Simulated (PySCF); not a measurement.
Job file and geometry (Å, from GFN2-xTB) of an NMR shielding run on SMILES N#CC[C@@H]1CC[Si]1(P)P, C5H11NP2Si, GIAO PBE0/pcSseg-1 NMR shielding, non-relativistic, gas phase in PySCF; density fitting, a coarse starting grid and PySCF grid level 2 are the driver's defaults:

```
$ OMP_NUM_THREADS=1 python probes_run.py task.json out

{"job": {"kind": "nmr", "xc": "PBE0", "basis": "pcSseg-1"}, "charge": 0, "multiplicity": 1}
N      1.454300    -1.398438    -2.724132
C      1.582576    -1.246476    -1.597664
C      1.690264    -0.998306    -0.185541
C      0.955680     0.296865     0.151694
C      0.791899     0.596147     1.649426
C     -0.664465     1.081623     1.677691
Si    -0.971202     0.313733    -0.059720
P     -1.948385     1.644363    -1.611945
P     -1.684271    -1.829381     0.105045
H      1.230272    -1.837880     0.348022
H      2.747629    -0.944144     0.092375
H      1.445796     1.128101    -0.359371
H      0.893424    -0.321149     2.228878
H      1.506150     1.324551     2.032280
H     -0.730076     2.167000     1.678212
H     -1.237854     0.712755     2.522909
H     -0.763778     2.258472    -1.983407
H     -1.833839     0.696456    -2.614515
H     -3.013938    -1.521138    -0.121251
H     -1.455331    -2.112474    -1.232022
```

Q: What does the program print?

A: 
```
coarse grid: 18184 points
cycle   1  E = -1223.2036589039  dE =  1.005e+00  |g| = 5.302e-01  |ddm| = 4.196e+00
cycle   2  E = -1223.0730608608  dE =  1.306e-01  |g| = 9.410e-01  |ddm| = 1.328e+00
cycle   3  E = -1223.2705747027  dE = -1.975e-01  |g| = 1.689e-01  |ddm| = 8.343e-01
cycle   4  E = -1223.2764005270  dE = -5.826e-03  |g| = 5.920e-02  |ddm| = 1.759e-01
cycle   5  E = -1223.2772021999  dE = -8.017e-04  |g| = 1.507e-02  |ddm| = 7.712e-02
cycle   6  E = -1223.2772633568  dE = -6.116e-05  |g| = 2.709e-03  |ddm| = 2.255e-02
cycle   7  E = -1223.2772647082  dE = -1.351e-06  |g| = 1.216e-03  |ddm| = 5.012e-03
final grid: 161904 points
cycle   8  E = -1223.3310457956  dE = -4.344e-05  |g| = 7.540e-03  |ddm| = 4.294e-02
cycle   9  E = -1223.3310352625  dE =  1.053e-05  |g| = 9.749e-03  |ddm| = 1.835e-02
cycle  10  E = -1223.3310606061  dE = -2.534e-05  |g| = 1.140e-03  |ddm| = 1.153e-02
cycle  11  E = -1223.3310608931  dE = -2.869e-07  |g| = 4.511e-04  |ddm| = 1.583e-03
cycle  12  E = -1223.3310609276  dE = -3.450e-08  |g| = 1.980e-04  |ddm| = 3.961e-04
cycle  13  E = -1223.3310609360  dE = -8.469e-09  |g| = 3.596e-05  |ddm| = 1.599e-04
cycle  14  E = -1223.3310609363  dE = -2.724e-10  |g| = 9.657e-06  |ddm| = 3.975e-05
converged SCF energy = -1223.3310609363

GIAO shielding tensors (ppm)
atom      isotropic    diamagn.    paramagn.     s11        s22        s33       span
  0 N      -31.010     341.050    -372.061   -200.808   -185.129    292.906    493.714
  1 C       61.802     262.091    -200.289    -56.834    -49.929    292.170    349.004
  2 C      165.198     250.169     -84.971    150.728    162.819    182.047     31.318
  3 C      148.488     255.416    -106.928    125.467    153.585    166.413     40.945
  4 C      159.064     251.585     -92.522    142.145    153.870    181.176     39.032
  5 C      170.650     255.369     -84.719    154.267    169.276    188.406     34.139
  6 Si     320.757     881.831    -561.074    285.745    324.568    351.957     66.212
  7 P      574.666     968.610    -393.944    506.239    591.919    625.840    119.602
  8 P      610.609     968.758    -358.149    551.898    613.628    666.300    114.402
  9 H       29.339      30.772      -1.432     26.331     29.254     32.433      6.101
 10 H       29.323      27.770       1.553     24.206     27.355     36.409     12.203
 11 H       29.677      35.004      -5.326     26.973     29.523     32.535      5.562
 12 H       29.905      32.430      -2.526     26.651     28.575     34.488      7.837
 13 H       29.196      31.277      -2.081     24.327     26.744     36.516     12.189
 14 H       30.262      32.326      -2.064     26.585     28.087     36.114      9.529
 15 H       30.338      31.443      -1.105     26.665     27.133     37.216     10.551
 16 H       29.862      32.596      -2.734     24.605     27.885     37.096     12.491
 17 H       29.993      32.179      -2.186     24.959     28.213     36.808     11.849
 18 H       30.384      30.402      -0.018     25.251     27.355     38.546     13.294
 19 H       30.097      31.902      -1.806     24.725     27.919     37.645     12.920
```

Q: Turn these shieldings into chemical shifts. Shifts are taken against calculated references (same method and geometry level): 15N (σ = 267.73 ppm) vs NH3; TMS for 13C (σ = 186.93 ppm), 29Si (σ = 349.16 ppm), 1H (σ = 31.72 ppm); 31P (σ = 318.38 ppm) against H3PO4.

A: Averaging equivalent atoms: N 0: 298.7; C 1: 125.1; C 3: 38.4; C 4: 27.9; C 2: 21.7; C 5: 16.3; Si 6: 28.4; P 7: -256.3; P 8: -292.2; H 13: 2.52; H 10: 2.39; H 9: 2.38; H 11: 2.04; H 12: 1.81; H 16/17: 1.79; H 18/19: 1.48; H 14: 1.46; H 15: 1.38 ppm. Experimental scales use liquid or dissolved standards, which lie at an offset from isolated NH3 (liquid NH3: subtract about 20 ppm) and H3PO4. Unscaled 15N shifts of sp2 nitrogen come out 20 to 40 ppm too high even then.

Size and cost of the density-fitted run: 229 basis functions, 99 s wall time on 1 thread of an Arm Neoverse N1, shared host; peak memory 1.1 GiB.
